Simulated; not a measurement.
Input file for the program: U-r2SCAN/cc-pVTZ on GaH5O2 (SMILES O.[OH][GaH2]), a point of a bond scan (R = 2.210 Å).

Input:
```yaml
crystal:
  periodic: [false, false, false]
  atoms:
    - {symbol: Ga, position_ang: [0.46839336, -0.26021024, -0.16401575]}
    - {symbol: H, position_ang: [0.85843321, -1.55716171, 0.62068710]}
    - {symbol: H, position_ang: [1.42237083, 0.76880430, -0.85816890]}
    - {symbol: O, position_ang: [-1.26454899, -0.20658085, -0.81973923]}
    - {symbol: H, position_ang: [-2.33862599, -2.13656377, -0.74005672]}
    - {symbol: O, position_ang: [-0.44062118, 1.07213284, 1.32455081]}
    - {symbol: H, position_ang: [-1.26636620, 0.98198028, 0.80445712]}
    - {symbol: H, position_ang: [-0.16173175, 1.99418262, 1.26411498]}
basis:
  gaussian:
    orbitals: cc-pVTZ
hamiltonian:
  xc: {name: r2SCAN}
magnetization: {spin_polarized: true, initial_magnetization: 0}
```

Problem. Predict the final total energy.

Solution. -2078.1813 hartree. Its determinant has ⟨S²⟩ = 0.82, a mixture of spin states.

Problem. How many basis functions does it have, and what does it roughly cost on one machine?

Solution. 173 functions; around 23 core-seconds (rough).
